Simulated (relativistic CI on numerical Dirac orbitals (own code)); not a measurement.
Radial Dirac CI calculation of Mt7+: levels, rates and radial parameters.

Command:

```sh
python run_levels.py task.json out
```

Input:

```
atom Mt  Z=109  charge=7  electrons=102
nucleus A=277  rms_radius_fm=6.0196
hamiltonian dirac-coulomb  breit=on  qed=on  c_scale=1
orbitals kli  potential=per-configuration
slater_scale 1
correlation none
mixing on
configurations
  [Rn] 5f14 6d2
  [Rn] 5f14 6d 7s
  [Rn] 5f14 7s2
  [Rn] 5f14 6d 6f
  [Rn] 5f14 7s 7p
  [Rn] 5f14 6d 7p
  [Xe] 4f14 5d10 5f14 6s2 6p5 6d3
  [Rn] 5f14 6f 7s
  [Rn] 5f14 6f2
  [Rn] 5f14 7p2
  [Rn] 5f14 6d 6g
  [Rn] 5f14 6d 7d
  [Rn] 5f14 6d 8s
  [Rn] 5f14 5g 7s
  [Rn] 5f14 6f 7p
  [Rn] 5f12 6d4
  [Rn] 5f14 5g2
  [Xe] 4f14 5d10 5f14 6s2 6p4 6d4
  [Rn] 5f13 6d 7s2
  [Rn] 5f14 6d 8p
end
```

Hardware: one thread of Neoverse-V1, on a shared host. Rates were computed among at most 308 levels.

How large is the problem, and how long does it take?

2715 determinants at the lowest M give 2715 levels; 194 SCF iterations in all; about 6.8 s of CPU and 0.16 GiB at the peak.
